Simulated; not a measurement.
Input:

Input:
```yaml
crystal:
  periodic: [false, false, false]
  atoms:
    - {symbol: In, position_ang: [0.00000000, 0.00000000, 0.00000000]}
    - {symbol: Cl, position_ang: [0.00000000, 0.00000000, 2.22420773]}
    - {symbol: Cl, position_ang: [-0.00000000, -0.00000000, -2.22420773]}
basis:
  gaussian:
    orbitals: def2-SVP
hamiltonian:
  xc: {name: PBE0}
total_charge: 1
```

Question: What final total energy does it print?

Answer: -1109.71794 Eh (PBE0/def2-SVP). The basis has 62 functions.
